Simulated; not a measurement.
Program: an electronic-structure code. Geometries: PBE0-D4/def2-TZVP. ΔE: electronic, gas phase. CBS: MP2 limit from def2 TZ/QZ plus the TZ coupled-cluster correction, frozen cores. This one scheme is used for every species. DFT in def2-TZVPP. For Se outer-core shells are correlated without core-valence functions, which leaves a few kJ/mol of doubt a bond. Scalar relativity is left out up to krypton. Each species was taken in one conformer, which may not be the lowest.

`C[Se]CC#N` + SiH₄ → `C[Se][SiH3]` + acetonitrile  (formal exchange of groups at the Se–C bond)

```json
{"level": "PBE-D4", "ΔE (kcal/mol)": "-25.0", "difference from CCSD(T)/CBS": "0.4"}
{"level": "PBE0-D4", "ΔE (kcal/mol)": "-26.1", "difference from CCSD(T)/CBS": "-0.7"}
{"level": "ωB97X-V", "ΔE (kcal/mol)": "-25.0", "difference from CCSD(T)/CBS": "0.4"}
{"level": "ωB97M-V", "ΔE (kcal/mol)": "-25.2", "difference from CCSD(T)/CBS": "0.2"}
{"level": "B2PLYP", "ΔE (kcal/mol)": "-25.0", "difference from CCSD(T)/CBS": "0.4"}
{"level": "PBE", "ΔE (kcal/mol)": "-25.5", "difference from CCSD(T)/CBS": "-0.1"}
{"level": "r2SCAN", "ΔE (kcal/mol)": "-26.2", "difference from CCSD(T)/CBS": "-0.8"}
{"level": "PBE0", "ΔE (kcal/mol)": "-26.5", "difference from CCSD(T)/CBS": "-1.1"}
{"level": "HF/def2-TZVPP", "ΔE (kcal/mol)": "-27.0", "difference from CCSD(T)/CBS": "-1.6"}
{"level": "SCS-MP2/def2-TZVPP", "ΔE (kcal/mol)": "-23.6", "difference from CCSD(T)/CBS": "1.8"}
{"level": "CCSD/def2-TZVPP", "ΔE (kcal/mol)": "-24.4", "difference from CCSD(T)/CBS": "1.0"}
{"level": "HF/def2-QZVPP", "ΔE (kcal/mol)": "-26.9", "difference from CCSD(T)/CBS": "-1.5"}
{"level": "SCS-MP2/def2-QZVPP", "ΔE (kcal/mol)": "-24.5", "difference from CCSD(T)/CBS": "0.9"}
{"level": "HF/CBS(def2)", "ΔE (kcal/mol)": "-26.9", "difference from CCSD(T)/CBS": "-1.5"}
{"level": "MP2/CBS(def2)", "ΔE (kcal/mol)": "-25.7", "difference from CCSD(T)/CBS": "-0.3"}
{"level": "CCSD/CBS(def2)", "ΔE (kcal/mol)": "-25.9", "difference from CCSD(T)/CBS": "-0.5"}
{"level": "CCSD(T)/CBS", "ΔE (kcal/mol)": "-25.4", "difference from CCSD(T)/CBS": "0"}
```

Largest T1 diagnostic among the species: 0.012.

From PBE to PBE0 (25 % exact exchange), in def2-TZVPP and without D4, ΔE moves by −1.0 kcal/mol. In def2-TZVPP, CCSD(T) changes the Hartree–Fock value by +3.1 kcal/mol (the triples alone add +0.5 kcal/mol) and MP2 changes it by +2.9 kcal/mol.

CCSD(T)/CBS has its own doubt, a few kJ/mol and more with outer-core shells, so smaller differences from it don't rank the levels.

Wall times of runs on species here (5 to 10 atoms): PBE-D4/def2-TZVPP single point (4 runs), 0.45 to 5.5 s each; PBE0-D4/def2-TZVPP single point (4 runs), 0.45 to 7 s each; wB97M-V/def2-TZVPP single point (4 runs), 1.4 to 26 s each; PBE0-D4/def2-TZVP vibrational analysis (3 runs), 9 s to 4 min each; CCSD(T)/def2-QZVPP single point (2 runs), 12 to 35 s each; CCSD(T)/def2-TZVPP single point (4 runs), 1 s to 4.2 min each. They ran on 2 to 4 threads of Arm Neoverse V1 or Intel Xeon Platinum 8488C (where recorded). Some hosts were shared with other jobs. The program was a development build.
